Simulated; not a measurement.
Am LXIX, 27 electrons, occupied as [Ar] 3d9 (the NIST ground configuration). Method: scalar-relativistic Kohn-Sham, r2SCAN, spin-polarised, spherical densities, finite nucleus; open shells are filled with parallel spins first (spin-orbit coupling, left out, can overturn this in heavy ions); meta-GGA in the generalised Kohn-Sham scheme; Fermi nuclear charge, rms radius 5.9048 fm; computed with a radial shooting solver on a logarithmic mesh with Libxc functionals.

Unscreened Slater integrals over Kohn-Sham orbitals (cm^-1). They are taken over the spin-up orbitals.

\begin{tabular}{lr}
integral & value \\ \hline
F0(3d,3d) & 1555700 \\
F2(3d,3d) & 800940 \\
F4(3d,3d) & 517360 \\
F0(3d,3p) & 1455500 \\
F2(3d,3p) & 699590 \\
G1(3d,3p) & 755740 \\
G3(3d,3p) & 503450 \\
F0(3d,3s) & 1476900 \\
G2(3d,3s) & 622700 \\
F0(3p,3p) & 1399100 \\
F2(3p,3p) & 696550 \\
F0(3p,3s) & 1414100 \\
G1(3p,3s) & 923070 \\
F0(3s,3s) & 1432800 \\
\end{tabular}

Derived for the open shells (J is the average intra-shell exchange parameter used in DFT+U). 3d: Racah B = F2/49 - 5 F4/441 = 10480 cm^-1, C = 35 F4/441 = 41060 cm^-1, C/B = 3.92, F4/F2 = 0.646, J = (F2 + F4)/14 = 94160 cm^-1.

Cost: the run behind this took 0.19 s of wall time on one thread (processor not recorded).
